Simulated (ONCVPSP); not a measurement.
**Building the ONCV potential for Fe (PBE, fully relativistic).**

ONCVPSP 4.0.1 was run on this input:

```
# ATOM AND REFERENCE CONFIGURATION
# atsym  z   nc   nv     iexc    psfile
  Fe 26.00    3    4        4      upf
#
#   n    l    f
    1    0    2.00
    2    0    2.00
    2    1    6.00
    3    0    2.00
    3    1    6.00
    3    2    6.00
    4    0    1.00
#
# PSEUDOPOTENTIAL AND OPTIMIZATION
# lmax
    2
#
#   l,   rc,      ep,       ncon, nbas, qcut
    0    1.30    0.00    4    9    9.80
    1    0.85    0.00    4    7    8.10
    2    1.55    0.00    4    8    9.00
#
# LOCAL POTENTIAL
# lloc, lpopt,  rc(5),   dvloc0
    4    4    0.65    6.00
#
# VANDERBILT-KLEINMAN-BYLANDER PROJECTORs
# l, nproj, debl
    0    2    3.70
    1    2    1.70
    2    2    3.10
#
# MODEL CORE CHARGE
# icmod, fcfact, rcfact
    0    0.00    0.00
#
# LOG DERIVATIVE ANALYSIS
# epsh1, epsh2, depsh
   -5.00    5.00    0.04
#
# OUTPUT GRID
# rlmax, drl
    6.00    0.01
#
# TEST CONFIGURATIONS
# ncnf
    4
# nvcnf
#   n    l    f
    4
    3    0    2.00
    3    1    6.00
    3    2    6.00
    4    0    2.00
#
    4
    3    0    2.00
    3    1    6.00
    3    2    6.00
    4    0    0.00
#
    4
    3    0    2.00
    3    1    6.00
    3    2    5.00
    4    0    0.00
#
    4
    3    0    2.00
    3    1    6.00
    3    2    7.00
    4    0    0.00
#
```

Command:

```bash
oncvpspr.x < Fe.dat > Fe.out
```

Output (shortened: citation, most of the input echo, consistency checks and plot data are left out):

```
ONCVPSP  (Optimized Norm-Conservinng Vanderbilt PSeudopotential)
relativistic version 4.0.1

#   n    l    f        energy (Ha)
    1    0    2.00    -2.5746580D+02
    2    0    2.00    -3.0424387D+01
    2    1    6.00    -2.5817037D+01    -2.6275759D+01
    3    0    2.00    -3.7676017D+00
    3    1    6.00    -2.5011693D+00    -2.5577324D+00
    3    2    6.00    -5.8410111D-01    -5.8977319D-01
    4    0    1.00    -4.5303649D-01

Reference configufation results
  iterations    27
  all-electron total energy (Ha)   -1.27215474D+03

Begin loop to  construct optimized pseudo wave functions
and semi-local pseudopoentials for all angular momenta

Calculating optimized projector #   1

 for l=   0

    Fraction of norm inside rc  0.932541
    Optimizing pswf for qcut=   9.81 a_B^-1,  ecut=  48.10 Ha
    Residual kinetic energy error=  1.15D-06 Ha

    Energy error per electron        Cutoff
         Ha          eV             Ha
         0.01000     0.27211       23.49
         0.00100     0.02721       32.17
         0.00010     0.00272       38.59
         0.00001     0.00027       43.34

Calculating optimized projector #   2

 for l=   0

    Fraction of norm inside rc  0.046452
    Optimizing pswf for qcut=   9.81 a_B^-1,  ecut=  48.10 Ha
    Residual kinetic energy error=  9.12D-07 Ha

    Energy error per electron        Cutoff
         Ha          eV             Ha
         0.01000     0.27211        9.35
         0.00100     0.02721       28.07
         0.00010     0.00272       36.51
         0.00001     0.00027       42.36

WARNING wellstate: negative energy specified for n= 4 l=  1
WARNING scattering state with energy  0.25000000
WARNING will be used for the first projector

   Wellstate for l =  1  n =  4 kap= -2
     eigenvalue =   0.2500
     asymptotic potential =   0.7500
     half-point radius =  2.0808

Calculating optimized projector #   1

 for l=   1

    Fraction of norm inside rc  0.546957
    Optimizing pswf for qcut=   8.09 a_B^-1,  ecut=  32.70 Ha
    Residual kinetic energy error=  1.98D-03 Ha

    Energy error per electron        Cutoff
         Ha          eV             Ha
         0.01000     0.27211       24.25
         0.00100     0.02721       80.53
         0.00010     0.00272      186.17
         0.00001     0.00027      217.98

Calculating optimized projector #   2

 for l=   1

    Fraction of norm inside rc  0.054417
    Optimizing pswf for qcut=   8.09 a_B^-1,  ecut=  32.70 Ha
    Residual kinetic energy error=  2.98D-04 Ha

    Energy error per electron        Cutoff
         Ha          eV             Ha
         0.01000     0.27211       20.08
         0.00100     0.02721       27.19
         0.00010     0.00272       60.71
         0.00001     0.00027      244.43

   Wellstate for l =  1  n =  4 kap=  1
     eigenvalue =  -0.8577

Calculating optimized projector #   1

 for l=   1

    Fraction of norm inside rc  0.557916
    Optimizing pswf for qcut=   8.09 a_B^-1,  ecut=  32.70 Ha
    Residual kinetic energy error=  1.80D-03 Ha

    Energy error per electron        Cutoff
         Ha          eV             Ha
         0.01000     0.27211       24.76
         0.00100     0.02721       66.25
         0.00010     0.00272      184.55
         0.00001     0.00027      216.95

Calculating optimized projector #   2

 for l=   1

    Fraction of norm inside rc  0.054549
    Optimizing pswf for qcut=   8.09 a_B^-1,  ecut=  32.70 Ha
    Residual kinetic energy error=  2.94D-04 Ha

    Energy error per electron        Cutoff
         Ha          eV             Ha
         0.01000     0.27211       20.55
         0.00100     0.02721       27.77
         0.00010     0.00272       57.49
         0.00001     0.00027      234.74

   Wellstate for l =  2  n =  5 kap= -3
     eigenvalue =   2.5159
     asymptotic potential =   3.0159
     half-point radius =  2.8742

Calculating optimized projector #   1

 for l=   2

    Fraction of norm inside rc  0.804694
    Optimizing pswf for qcut=   9.00 a_B^-1,  ecut=  40.50 Ha
    Residual kinetic energy error=  1.00D-04 Ha

    Energy error per electron        Cutoff
         Ha          eV             Ha
         0.01000     0.27211       30.63
         0.00100     0.02721       35.80
         0.00010     0.00272       40.50
         0.00001     0.00027       97.46

Calculating optimized projector #   2

 for l=   2

    Fraction of norm inside rc  0.133104
    Optimizing pswf for qcut=   9.00 a_B^-1,  ecut=  40.50 Ha
    Residual kinetic energy error=  7.74D-04 Ha

    Energy error per electron        Cutoff
         Ha          eV             Ha
         0.01000     0.27211       33.06
         0.00100     0.02721       39.79
         0.00010     0.00272      102.26
         0.00001     0.00027      129.26

   Wellstate for l =  2  n =  5 kap=  2
     eigenvalue =   2.5102

Calculating optimized projector #   1

 for l=   2

    Fraction of norm inside rc  0.807479
    Optimizing pswf for qcut=   9.00 a_B^-1,  ecut=  40.50 Ha
    Residual kinetic energy error=  1.02D-04 Ha

    Energy error per electron        Cutoff
         Ha          eV             Ha
         0.01000     0.27211       30.67
         0.00100     0.02721       35.83
         0.00010     0.00272       40.82
         0.00001     0.00027       97.62

Calculating optimized projector #   2

 for l=   2

    Fraction of norm inside rc  0.133685
    Optimizing pswf for qcut=   9.00 a_B^-1,  ecut=  40.50 Ha
    Residual kinetic energy error=  7.85D-04 Ha

    Energy error per electron        Cutoff
         Ha          eV             Ha
         0.01000     0.27211       33.10
         0.00100     0.02721       39.83
         0.00010     0.00272      103.42
         0.00001     0.00027      129.38

Construct Vanderbilt / Kleinmman-Bylander projectors

B matrix Hermiticity error, ll=  0  kap= -1
   1   2    3.4528D-04

  Orthonormal projector coefficients  1.3909E+01  2.9837E+00

B matrix Hermiticity error, ll=  1  kap= -2
   1   2    3.5571D-04

  Orthonormal projector coefficients  8.7962E+00  3.6552E+00

B matrix Hermiticity error, ll=  1  kap=  1
   1   2    3.6745D-04

  Orthonormal projector coefficients  8.1704E+00  3.4149E+00

B matrix Hermiticity error, ll=  2  kap= -3
   1   2   -2.4151D-04

  Orthonormal projector coefficients -4.5462E+00 -2.9288E+00

B matrix Hermiticity error, ll=  2  kap=  2
   1   2   -2.4295D-04

  Orthonormal projector coefficients -4.5654E+00 -2.9334E+00

 Orthonormal scalar projector coefficients, l =  1
  8.5806E+00  3.5754E+00  6.5955E-03  3.4148E-05

 Orthonormal spin-orbit projector coefficients, l =  1
  6.2294E-01 -1.7157E-01  1.2799E-01 -2.0206E-03

 Orthonormal scalar projector coefficients, l =  2
 -4.5539E+00 -2.9307E+00 -7.4192E-06 -9.4424E-08

 Orthonormal spin-orbit projector coefficients, l =  2
  8.3260E-03  4.2628E-03 -3.0497E-03 -3.8389E-05

Pseudoatom total energy -120.799344

Diagnostic tests using Vanderbilt-Kleinman-Bylander pseudopotentials
  relativistic with J = L +/- 1/2 projectors

   l  kap   rcore       rmatch      e in        delta e    norm test   slope test

   0  -1   1.3068953   1.3465755  -3.7676017   0.0000032   1.0001794   1.0001708
   0  -1   1.3068953   1.3465755  -0.4530365   0.0000068   1.0000474   1.0000393

   1  -2   0.8546419   0.8805906  -2.5011693  -0.0000902   1.0001685   1.0002797
   1   1   0.8546419   0.8805906  -2.5577324   0.0000249   1.0001799   1.0001822
   1  -2   0.8546419   0.8805906   0.2500000   0.0000216   1.0004260   1.0004260
   1   1   0.8546419   0.8805906   0.2424211   0.0000301   1.0004322   1.0004322

   2  -3   1.5544696   1.6016667  -0.5841011  -0.0000055   1.0000799   1.0001031
   2   2   1.5544696   1.6016667  -0.5897732   0.0000008   1.0000893   1.0000765
   2  -3   1.5544696   1.6016667   2.5158989   0.0000626   1.0001447   1.0001447
   2   2   1.5544696   1.6016667   2.5143020   0.0000674   1.0001450   1.0001450

Diagnostic tests using Vanderbilt-Kleinman-Bylander pseudopotentials
  relativistic with scalar and spin-orbit non-local projectors

   l  kap   rcore       rmatch      e in        delta e    norm test   slope test

   0  -1   1.3068953   1.3465755  -3.7676017   0.0000032   1.0001794   1.0001708
   0  -1   1.3068953   1.3465755  -0.4530365   0.0000068   1.0000474   1.0000393

   1  -2   0.8546419   0.8805906  -2.5011693  -0.0001655   1.0001689   1.0002139
   1   1   0.8546419   0.8805906  -2.5577324  -0.0000514   1.0001805   1.0001204
   1  -2   0.8546419   0.8805906   0.2500000  -0.0001202   1.0004262   1.0004262
   1   1   0.8546419   0.8805906   0.2424211  -0.0001102   1.0004321   1.0004321

   2  -3   1.5544696   1.6016667  -0.5841011  -0.0000040   1.0000791   1.0001046
   2   2   1.5544696   1.6016667  -0.5897732   0.0000024   1.0000885   1.0000780
   2  -3   1.5544696   1.6016667   2.5158989   0.0000637   1.0001449   1.0001449
   2   2   1.5544696   1.6016667   2.5143020   0.0000685   1.0001452   1.0001452

Ghost test for J = L + 1/2

 Testing for bound ghosts
   n   l    E NL Schr. Eq   E Basis Diag.   E Cutoff

   1   0       -3.767598       -3.767591    205.08
   2   0       -0.453030       -0.325118    205.08

   2   1       -2.501259       -2.494230    303.45

   3   2       -0.584107       -0.582756    142.68

 Testing for highly-localized positive-energy ghosts
       l    <radius>/rc     E Basis Diag.   E Cutoff

Ghost test for J = L - 1/2

 Testing for bound ghosts
   n   l    E NL Schr. Eq   E Basis Diag.   E Cutoff

   1   0       -3.767598       -3.767591    205.08
   2   0       -0.453030       -0.325118    205.08

   2   1       -2.557708       -2.551303    303.45

   3   2       -0.589772       -0.588473    142.68

 Testing for highly-localized positive-energy ghosts
       l    <radius>/rc     E Basis Diag.   E Cutoff

Test configuration 0

   n   l kap    f        eae           eps        diff
   1   0  -1  2.0000 -257.46580213
   2   0  -1  2.0000  -30.42438674
   2   1  -2  4.0000  -25.81703666
   2   1   1  2.0000  -26.27575881
   3   0  -1  2.0000   -3.76760166   -3.76759848    3.17E-06
   3   1  -2  4.0000   -2.50116925   -2.50125942   -9.02E-05
   3   1   1  2.0000   -2.55773237   -2.55770752    2.49E-05
   3   2  -3  3.6000   -0.58410111   -0.58410665   -5.54E-06
   3   2   2  2.4000   -0.58977319   -0.58977239    7.94E-07
   4   0  -1  1.0000   -0.45303649   -0.45302970    6.79E-06

    Total energies and differences
      AE_ref= -1.27215474E+03  AE_tst= -1.27215474E+03  dif=  0.00E+00
      PS_ref= -1.20799344E+02  PS_tst= -1.20799344E+02  dif= -9.95E-14
      PSP excitation error=  9.95E-14

Test configuration 1

   n   l kap    f        eae           eps        diff
   1   0  -1  2.0000 -257.15001016
   2   0  -1  2.0000  -30.11567543
   2   1  -2  4.0000  -25.50775347
   2   1   1  2.0000  -25.96641888
   3   0  -1  2.0000   -3.45429830   -3.45394873    3.50E-04
   3   1  -2  4.0000   -2.18733480   -2.18722589    1.09E-04
   3   1   1  2.0000   -2.24400391   -2.24373652    2.67E-04
   3   2  -3  3.6000   -0.27358083   -0.27304802    5.33E-04
   3   2   2  2.4000   -0.27916795   -0.27861505    5.53E-04
   4   0  -1  2.0000   -0.19446407   -0.19455962   -9.56E-05

    Total energies and differences
      AE_ref= -1.27215474E+03  AE_tst= -1.27247554E+03  dif= -3.21E-01
      PS_ref= -1.20799344E+02  PS_tst= -1.21120200E+02  dif= -3.21E-01
      PSP excitation error=  5.40E-05

Test configuration 2

   n   l kap    f        eae           eps        diff
   1   0  -1  2.0000 -257.83638984
   2   0  -1  2.0000  -30.78444294
   2   1  -2  4.0000  -26.17793490
   2   1   1  2.0000  -26.63674226
   3   0  -1  2.0000   -4.13242838   -4.13316646   -7.38E-04
   3   1  -2  4.0000   -2.86615709   -2.86675854   -6.01E-04
   3   1   1  2.0000   -2.92265267   -2.92320303   -5.50E-04
   3   2  -3  3.6000   -0.94274135   -0.94361105   -8.70E-04
   3   2   2  2.4000   -0.94853566   -0.94941669   -8.81E-04
   4   0  -1  0.0000   -0.74220355   -0.74220355    0.00E+00

    Total energies and differences
      AE_ref= -1.27215474E+03  AE_tst= -1.27155928E+03  dif=  5.95E-01
      PS_ref= -1.20799344E+02  PS_tst= -1.20203989E+02  dif=  5.95E-01
      PSP excitation error=  9.75E-05

Test configuration 3

   n   l kap    f        eae           eps        diff
   1   0  -1  2.0000 -258.54823123
   2   0  -1  2.0000  -31.51958311
   2   1  -2  4.0000  -26.91107021
   2   1   1  2.0000  -27.36970321
   3   0  -1  2.0000   -4.81948023   -4.81774855    1.73E-03
   3   1  -2  4.0000   -3.54348723   -3.54178402    1.70E-03
   3   1   1  2.0000   -3.60156509   -3.59961946    1.95E-03
   3   2  -3  3.0000   -1.58543153   -1.57922678    6.20E-03
   3   2   2  2.0000   -1.59196815   -1.58567833    6.29E-03
   4   0  -1  0.0000   -1.15009694   -1.15009694    0.00E+00

    Total energies and differences
      AE_ref= -1.27215474E+03  AE_tst= -1.27030163E+03  dif=  1.85E+00
      PS_ref= -1.20799344E+02  PS_tst= -1.18948171E+02  dif=  1.85E+00
      PSP excitation error=  1.93E-03

Test configuration 4

   n   l kap    f        eae           eps        diff
   1   0  -1  2.0000 -257.27051663
   2   0  -1  2.0000  -30.20460419
   2   1  -2  4.0000  -25.59950989
   2   1   1  2.0000  -26.05844675
   3   0  -1  2.0000   -3.57012161   -3.56984229    2.79E-04
   3   1  -2  4.0000   -2.30994733   -2.30914890    7.98E-04
   3   1   1  2.0000   -2.36554328   -2.36477657    7.67E-04
   3   2  -3  4.2000   -0.42027635   -0.42114434   -8.68E-04
   3   2   2  2.8000   -0.42537300   -0.42628693   -9.14E-04
   4   0  -1  0.0000   -0.39596418   -0.39596418    0.00E+00

    Total energies and differences
      AE_ref= -1.27215474E+03  AE_tst= -1.27223165E+03  dif= -7.69E-02
      PS_ref= -1.20799344E+02  PS_tst= -1.20877566E+02  dif= -7.82E-02
      PSP excitation error=  1.31E-03
```

The run took about 6.4 s on one core of a shared server CPU.
